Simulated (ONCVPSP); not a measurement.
# Building the ONCV potential for Cl (PBE, scalar-relativistic).

ONCVPSP 4.0.1 input, shortened (lines: element, Z, core and valence counts, functional; n l f; lmax; l rc ep ncon nbas qcut; lloc lpopt rc5 dvloc0; l nproj debl; icmod fcfact rcfact), PBE, scalar-relativistic:

```
  Cl 17.00    3    2        4      upf
    1    0    2.00
    2    0    2.00
    2    1    6.00
    3    0    2.00
    3    1    3.00
    2
    0    1.00    0.00    4    7    5.30
    1    1.15    0.00    5   10    8.40
    2    1.25    0.02    4    9    8.30
    4    4    0.75    0.00
    0    2    1.40
    1    2    1.40
    2    2    2.30
    0    0.00    0.00
```

Question: Is a potential produced?

Answer: No. ONCVPSP 4.0.1 stopped with "optimize: ERROR ps0norm > uunorm, code will stop": the continuity conditions at rc already need more norm inside rc than the all-electron wave has, so norm conservation cannot be met. It happened in the s channel.

Run time: the ONCVPSP run behind this lasted 0.16 s of wall time on one thread (processor not recorded).
